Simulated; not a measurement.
Values are calculated unless marked as measured or tabulated.
Species: Sb3+. Configuration: [Kr] 4d10 5s2. Level of theory: scalar-relativistic Kohn-Sham, AM05, spin-unpolarised, spherical densities, finite nucleus; Fermi nuclear charge, rms radius 4.6802 fm (a radial shooting solver on a logarithmic mesh with Libxc functionals).

Normalised radial functions P(r) = r R(r), r in bohr:

```
   r/bohr * 3d, o 5p (the largest magnitude, 1.84, reaches the edge; | marks zero, & curves that meet)
 0.003526                             &
 0.004666                             &
 0.006223                             &
 0.008234                             &
  0.01098                             &
  0.01453                             *o
  0.01938                             *o
  0.02564                             |&
   0.0342                             |*o
  0.04525                             | o*
  0.06036                             | o  *
  0.07986                             | o      *
   0.1065                             |o            *
   0.1409                            o|                   *
    0.188                          o  |                        *
   0.2487                          o  |                          *
   0.3317                           o |                       *
   0.4389                             | o              *
   0.5854                             |    o   *
   0.7745                             |  * o
    1.033                             o*
    1.367                       o     *
    1.823                  o          *
    2.412                   o         *
    3.217                      o      *
    4.257                          o  *
    5.677                            o*
    7.512                             &
```

3d: eigenvalue -545.62 eV, 0 radial nodes, <r> = 0.306 bohr, 90 % of the charge inside 0.481 bohr. 5p (empty): eigenvalue -28.827 eV, 3 radial nodes at r = 0.125, 0.382, 1.03 bohr, <r> = 2.35 bohr, 90 % of the charge inside 3.40 bohr.

Cost: the calculation behind this took 0.09 s on one thread (processor not recorded).
